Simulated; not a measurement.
P, configuration [Ne] 3s2 3p3 (the NIST ground configuration).

All-electron calculation, scalar-relativistic Kohn-Sham, PBE, spin-polarised, spherical densities, finite nucleus; open shells are filled with parallel spins first; Fermi nuclear charge, rms radius 3.1889 fm. Program: a radial shooting solver on a logarithmic mesh with Libxc functionals.

Energy parts (eV):
part                      energy
total                  -9305.495
kinetic                 9334.932
electron-nucleus      -22197.202
Hartree                 4184.819
exchange-correlation    -628.045

Orbitals (lengths in bohr, moments of r in powers of bohr; <r^-3> diverges for s and p1/2; r(max) is where P^2 peaks; r(90%) holds 90 % of the orbital's charge):
orbital,occ.,eigenvalue (eV),<r^4>,<r^-3>,r(90%),r(max)
1s up,1,-2083.770,0.0005402,-,0.185,0.06764
1s down,1,-2083.474,0.0005400,-,0.185,0.06764
2s up,1,-173.6373,0.1908,-,0.817,0.4187
2s down,1,-173.3306,0.1899,-,0.816,0.4190
2p up,3,-124.1923,0.1930,63.43,0.812,0.3540
2p down,3,-123.7755,0.1913,63.35,0.812,0.3544
3s up,1,-14.8017,29.23,-,2.87,1.581
3s down,1,-12.0790,31.60,-,2.92,1.562
3p up,3,-6.2828,80.22,3.807,3.67,1.832
3p down,0,-3.7239,116.2,3.597,3.99,1.839

The highest occupied level is 3p up at -6.283 eV. The spin density at the nucleus is -0.2864 e/bohr^3 (1s -0.2020, 2s 0.1119, 3s -0.1962). For comparison, the ionisation energy in NIST's Atomic Spectra Database is 10.487 eV (measured). In exact Kohn-Sham theory the highest level is minus the ionisation energy, but local and semilocal functionals leave it too shallow, through self-interaction and a potential that decays too fast; potentials with the right tail come closer. The electron density at the nucleus is 2394 e/bohr^3 (large components only). Spin moment in Bohr magnetons: 3. Summed over all electrons, <r^2> = 30.28 bohr^2, which gives a Langevin (diamagnetic) susceptibility term of -24 x 10^-6 cm^3/mol.

The calculation behind this took 0.13 s of wall time on one thread (processor not recorded).
